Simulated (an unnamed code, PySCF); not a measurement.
Gas-phase reaction R1 → P1 + P2, each structure at its B3LYP-D3(BJ)/def2-TZVP stationary point, reached from a drawn start (curvature not checked).
R1, Cl4H3NSi (SMILES Cl[Si](Cl)(Cl)Cl.N) (charge 0, multiplicity 1, Z-matrix in Å and degrees):
```
Si
Cl 1 2.0332
Cl 1 2.0332 2 111.61
Cl 1 2.0333 2 111.62 3 125.69
Cl 1 2.0450 2 107.22 3 -117.15
N 1 3.3478 2 72.78 5 -180.00
H 6 1.0136 1 111.41 2 -60.21
H 6 1.0137 7 107.55 3 92.24
H 6 1.0137 7 107.54 8 115.57
```
P1: Cl3H2NSi (SMILES N[Si](Cl)(Cl)Cl), charge 0, multiplicity 1.
P2, HCl (SMILES Cl) (charge 0, multiplicity 1):
```
atom   x (Å)   y (Å)    z (Å)
----  ------  ------  -------
Cl    0.0000  0.0000   0.6410
H     0.0000  0.0000  -0.6410
```

P less R. No zero-point or thermal terms. One arrangement of each flexible species, with no search for the lowest. No counterpoise correction.

Correlated levels freeze the cores. CBS(a, b) extrapolates the correlation energy as X⁻³ and adds the Hartree–Fock energy of set b.

The values were computed with the unnamed code (Gaussian basis) for Hartree–Fock, density functionals and correlated methods; PySCF for the D3/D4 terms. No computed number here is a measurement.

**Question.** What is the computed reaction energy (MP2/CBS(aug-cc-pV(T+d)Z, aug-cc-pV(Q+d)Z) + ΔCCSD(T)/aug-cc-pV(D+d)Z)?

**Answer.** 7.8 kcal/mol

**Question.** Predict the reaction energy from SCS-MP2/aug-cc-pV(T+d)Z.

**Answer.** 6.7 kcal/mol

**Question.** What reaction energy does r2SCAN-D4/def2-TZVPPD give?

**Answer.** 8.2 kcal/mol

The unnamed code is a program for electronic structure.
